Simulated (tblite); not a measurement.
Compound: C₅H₁₁BrGeSi.
Structure used (GFN2-xTB), in Å, numbered top down from 1:
```
atom  x, y, z in Å
C1     4.0993   -0.3636   -0.2673
C2     2.6663   -0.1888   -0.3434
C3     1.4693   -0.0465   -0.3948
Ge4   -0.4201    0.2430   -0.5353
Si5   -1.0468    2.5017   -0.1010
Br6   -0.8238   -0.2578   -2.7881
C7    -1.3287   -1.2618    0.4481
C8    -2.8436   -1.2094    0.3214
H9     4.4836   -0.6809   -1.2364
H10    4.3438   -1.1217    0.4765
H11    4.5740    0.5766    0.0137
H12   -2.4791    2.5525    0.1878
H13   -0.2884    2.9451    1.0661
H14   -0.7414    3.3319   -1.2621
H15   -0.9543   -2.2115    0.0594
H16   -1.0349   -1.2065    1.4977
H17   -3.2378   -0.2837    0.7413
H18   -3.3037   -2.0440    0.8490
H19   -3.1434   -1.2652   -0.7249
```

Computed with GFN2-xTB (tblite): harmonic, unscaled wavenumbers at the GFN2-xTB geometry, gas phase. The method is semi-empirical: single wavenumbers can be off by several per cent or more. Modes of hydrogen on silicon can be 10 to 20 % off. One conformer, not necessarily the lowest. The optimisation stopped once no atom felt more than 0.01 eV/Å.

Lowest wavenumbers of the output (negative numbers stand for imaginary wavenumbers):
```
mode    cm-1
  1     -37.4
  2      33.6
  3      40.9
  4      45.9
  5      46.9
  6      74.2
  7      82.4
  8     115.4
  9     190.4
 10     199.0
 11     232.1
 12     249.3
 13     257.8
 14     315.7
 15     319.8
```

Question: Is this structure a minimum?

Answer: Not by this Hessian. 1 mode is imaginary beyond 20i (37i cm⁻¹), so at this level the point lies at or near a first-order saddle. The curvature is small, so loose convergence or finite differences may be the whole cause.

Question: Which atoms move in the imaginary mode?

Answer: 37i: H13 (Si–H hydrogen) 33 %, H12 (Si–H hydrogen) 33 %, H14 (Si–H hydrogen) 31 %. These are shares of the mass-weighted motion.

Question: What is the remedy?

Answer: Step along that mode in both directions, optimise again with tighter thresholds and repeat the frequencies. The zero-point energy of this point (84.6 kcal/mol) counts the 50 real modes alone, and thermal corrections from it aren't those of a minimum.

Run time: the GFN2-xTB harmonic vibrations run behind this (19 atoms in its input) took 1.7 s on one thread of Arm Neoverse N1, with a peak memory of 0.18 GiB. The host was shared, so the time is rough.
